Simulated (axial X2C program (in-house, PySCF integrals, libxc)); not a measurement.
## Working with the constants of HAt

A bond curve at the CCSD(T) level, 2c, was computed with an in-house all-electron X2C program for linear molecules (integrals from PySCF) (basis At dyall-cv3z [12s14p10d5f1g], H dyall-v3z [6s2p1d] (cores contracted in-house)) for the state Ω = 0 (closed shell). Its fit gives Re = 1.7323 Å, ωe = 1980.9 cm⁻¹, ωexe = 38.3 cm⁻¹ and αe = 1.599e-01 cm⁻¹; the masses are 209.9871 and 1.0078 u. Two-component means X2C with spin–orbit coupling and atomic mean-field Coulomb and Gaunt terms.

Correlated methods: 8 electrons correlated (number of frozen shells: At 5 s, 4 p, 3 d, 1 f; H none), 164 virtual spin orbitals or spinors in MP2, 82 natural virtuals in coupled cluster.

(1) Find the reduced mass, Be and the force constant.

(2) Estimate the centrifugal constant by the Kratzer relation.

(3) Give B0, the J = 1←0 line in GHz and the most populated J at 300 K (kT = 208.5 cm⁻¹).

(4) Estimate De from a Morse curve and compare with the computed well depth of 2.376 eV to At + H.

(5) A Morse curve ties αe to the other constants (Pekeris). How well does that hold?

Occupations by symmetry block were frozen at the best pattern of an incomplete PBE0 search. De is counted from the lowest determinant-based energies of the atoms at the same level, without counterpoise correction. CCSD and (T) use frozen natural virtuals with an MP2 correction for the truncation; (T) itself is uncorrected, so its De runs slightly low. With the outer-core shells frozen, correlated bond lengths of heavy atoms tend to come out a few hundredths of an ångström too long.

Results:

(1) From the CCSD(T) values: μ = 1.0030 u. Be = 16.8576/(μ Re²) = 5.601 cm⁻¹. k = 5.8918×10⁻⁷ μ ωe² = 2.32 mdyn/Å.

(2) D = 4Be³/ωe² = 1.79e-04 cm⁻¹.

(3) B0 = Be − αe/2 = 5.521 cm⁻¹; 2B0 = 331 GHz; J(max) ≈ √(kT/2B0) − 1/2 = 3.8, so J = 4.

(4) De(Morse) = ωe²/(4ωexe) = 3.176 eV against 2.376 eV computed, a ratio of 1.34. The extrapolation overshoots: the well softens faster than a Morse curve, or the lowest atomic limit lies below the one to which the curve heads.

(5) αe(Morse) = 6Be²/ωe × (√(ωexe/Be) − 1) = 1.535e-01 cm⁻¹; the CCSD(T) curve gives 1.599e-01 cm⁻¹, a ratio of 0.96.

The calculation behind this (2 atoms in its input) took 10 s (wall time) on one thread of Arm Neoverse V1. The host was shared with other jobs, which can slow a run.
